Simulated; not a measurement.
Numerical settings for neutral plutonium, [Rn] 5f6 7s2. All-electron calculation, Dirac Kohn-Sham, LDA (Slater exchange, Perdew-Wang correlation), spin-unpolarised, spherical densities, finite nucleus; open shells are shared between the two j in proportion to 2j + 1; Fermi nuclear charge, rms radius 5.8948 fm. Program: a radial shooting solver on a logarithmic mesh with Libxc functionals. The defaults (mesh step 0.008 in ln r, mesh end at 40 bohr or more with all orbitals vanishing there, Anderson mixing 0.5 over 9 steps, residual threshold near 1e-9 with the energy settled to 1e-9 hartree or 1e-11 of itself, here a cap of 73 iterations) give E = -29654.979 hartree and 5f7/2 at -1.638 eV in 16 iterations. Run on one thread of a shared host, so times are rough (Arm Neoverse V1): 0.23 s of CPU time, 0.23 s wall, 16 iterations on 2440 mesh points. Changes against that run (0 stands for a change within the tolerance of the run):

| setting | iterations | converged | E (mhartree) | e(5f7/2) (meV) | CPU (s) |
|---|---|---|---|---|---|
| mesh step in ln r 0.2 | 4 | no | diverged | - | 0.01 |
| mesh step in ln r 0.05 | 16 | yes | +0.593 | -0.0612 | 0.05 |
| mesh step in ln r 0.02 | 16 | yes | +0.00261 | 0 | 0.1 |
| residual threshold 0.01 | 10 | yes | 0 | +4.05 | 0.17 |
| residual threshold 1e-05 | 12 | yes | 0 | -0.158 | 0.19 |
| mixing 0.2 | 39 | yes | 0 | 0 | 0.55 |
| linear mixing, mixing 0.5 | 38 | yes | 0 | 0 | 0.44 |
| linear mixing, mixing 0.8 | 73 | no | +1.06e+04 | -1e+05 | 1.9 |
| mixing history 20 | 22 | yes | 0 | 0 | 0.28 |
| iteration cap 8 | 8 | no | +0.00134 | +13.1 | 0.13 |

No run marked as converged misses the energy by more than 1 mhartree. A mesh that ends early acts as a hard wall.
